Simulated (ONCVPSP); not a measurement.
# What one change does to a pseudopotential (Np (Z = 93), ONCV)

| Item | Value |
| --- | --- |
| Element | neptunium (Np) |
| Generator | ONCVPSP 4.0.1 |
| Type | optimised norm-conserving Vanderbilt (ONCV) |
| Functional | PBEsol |
| Relativity | scalar-relativistic |
| Frozen core | [Xe] 4f14 5d10 |
| Valence charge | 15 |
| Reference configuration | 5f4 6s2 6p6 6d1 7s1 (charge +1) |
| Partial waves | 6s+7s: rc 2.30 bohr, ncon 3, nbas 6, qcut 5.4 1/bohr, 2 projectors; 6p: rc 2.00 bohr, ncon 5, nbas 9, qcut 3.8 1/bohr, 2 projectors, debl 3.4 Ha; 6d: rc 3.90 bohr, ncon 5, nbas 9, qcut 3.3 1/bohr, 2 projectors, debl 1 Ha; 5f: rc 1.30 bohr, ncon 4, nbas 7, qcut 8.5 1/bohr, 2 projectors, debl 1.4 Ha |
| Local potential | polynomial inside 1.10 bohr (lpopt 5, dvloc0 1 Ha) |
| Core correction | Teter function, fcfact 3.25, rcfact 1.5 |

All-electron outer shells of the reference configuration (PBEsol, scalar-relativistic, ld1.x):

| shell | level (eV) | outermost node (bohr) | outermost maximum (bohr) |
| --- | --- | --- | --- |
| 5d | -110.78 | 0.42 | 0.78 |
| 6s | -56.21 | 0.76 | 1.32 |
| 6p | -30.20 | 0.87 | 1.58 |
| 5f | -10.45 | 0.43 | 1.02 |
| 7s | -9.48 | 1.70 | 3.25 |
| 6d | -7.93 | 1.05 | 2.29 |

Change: core correction Teter function, fcfact 3.25, rcfact 2.04.

Cutoffs: the cutoffs (Ha) at which the residual kinetic energy of the hardest occupied pseudo-wave falls to 1 and 0.1 mHa per electron; they do not see the model core or the augmentation charge, which bear on the density cutoff. Errors are all-electron minus pseudo energies relative to the spin-unpolarised reference configuration.

Q: What does the change do?

A: The potential gets neither clearly harder nor softer (107 Ha and 124 Ha → 107 Ha and 124 Ha); both files keep a bound ghost (d, p, s); of the 4 tests that both files solve, the error grows in 4 and shrinks in 0 by more than 15 % and 0.3 meV (median size 5.8 → 44.5 meV). A model core, the more so a compact one, raises the density cutoff, which this test does not measure.

```tsv
quantity	base	changed
cutoff, loose	107 Ha	107 Ha
cutoff, tight	124 Ha	124 Ha
bound ghosts	s, d, p	s, d, p
GHOST(+) flags under 300 eV	none	none
error for 5f4 6s2 6p6 6d1 7s2, meV [ΔE -6.86 eV]	+3.3	-6.6
error for 5f4 6s2 6p6 6d1 7s0, meV [ΔE 12.24 eV]	-8.3	-59
error for 5f4 6s2 6p6 6d0 7s0, meV [ΔE 30.55 eV]	+0.6	-266
error for 5f4 6s2 6p6 6d1 7s0 7p1, meV [ΔE 4.16 eV]	-13	-30
s: phases at 2.33 bohr within 0.05 rad from the reference energy up to (Ha; the scan ends near 5)	4.0	4.0
p: phases at 2.03 bohr within 0.05 rad from the reference energy up to (Ha; the scan ends near 5)	to the end of the scan	to the end of the scan
d: phases at 3.95 bohr within 0.05 rad from the reference energy up to (Ha; the scan ends near 5)	2.2	2.2
f: phases at 1.32 bohr within 0.05 rad from the reference energy up to (Ha; the scan ends near 5)	to the end of the scan	to the end of the scan
rms error of d²Exc/dni dnj with the model core, mHa	1.62	3.30
```

 A true bound ghost makes a file unfit for plane-wave use even where its test errors are small: the radial tests pick states by their node count and pass the ghost by.

The phases are scanned on a grid, which can step over a narrow ghost, so a range of agreement may be shorter than given.

Of two timed runs behind this, the shorter took 6.1 s of wall time and the longer 6.8 s, on one thread (processor not recorded).
